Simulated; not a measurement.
The same substitution along the group O, S, Se.

Program: an electronic-structure code. Geometries: PBE0-D4/def2-TZVP. ΔE: electronic, gas phase. CBS: MP2 limit from def2 TZ/QZ plus the TZ coupled-cluster correction, frozen cores. This one scheme is used for every species. Functionals use def2-TZVPP. For Se outer-core shells are correlated without core-valence functions, which leaves a few kJ/mol of doubt a bond. Scalar relativity is left out up to krypton. Each species was taken in one conformer, which may not be the lowest.

| reaction | r2SCAN-D4 (kJ/mol) | B2PLYP (kJ/mol) | CCSD(T)/CBS(def2) (kJ/mol) |
| --- | --- | --- | --- |
| `CC(=N)O` + HCl → `CC(=N)Cl` + H₂O | 25 | 26 | 20 |
| `CC(=N)S` + HCl → `CC(=N)Cl` + H₂S | 3 | 2 | 6 |
| `CC(=N)[SeH]` + HCl → `CC(=N)Cl` + H₂Se | 1 | 2 | 6 |

Largest T1 diagnostic: 0.013, for `CC(=N)S`.

Wall times of runs on species here: PBE0-D4/def2-TZVP vibrational analysis (8 runs), 0.8 to 94 s each. They ran on 2 to 4 threads of various AMD EPYC and Arm Neoverse processors (where recorded). Some shared hosts; development build.
